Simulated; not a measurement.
Results of a calculation; reference values are marked as such.
Species: the bismuth ion Bi4+. Configuration: [Xe] 4f14 5d10 6s1. Code: a radial shooting solver on a logarithmic mesh with Libxc functionals. Model: scalar-relativistic Kohn-Sham, PBE, spin-unpolarised, spherical densities, finite nucleus; Fermi nuclear charge, rms radius 5.5211 fm.

X-ray form factor f0, the Fourier transform of the density (f0(0) = 79):

sin(theta)/lambda (1/angstrom)  f0 (electrons)
0.05                                    78.348
0.1                                     76.489
0.15                                    73.676
0.2                                     70.238
0.25                                    66.496
0.3                                     62.708
0.4                                     55.620
0.5                                     49.586
0.6                                     44.593
0.8                                     36.822
1                                       30.773
1.25                                    24.768
1.5                                     20.374
2                                       15.432

Time and hardware: the run behind this took 0.21 s on one thread (processor not recorded).
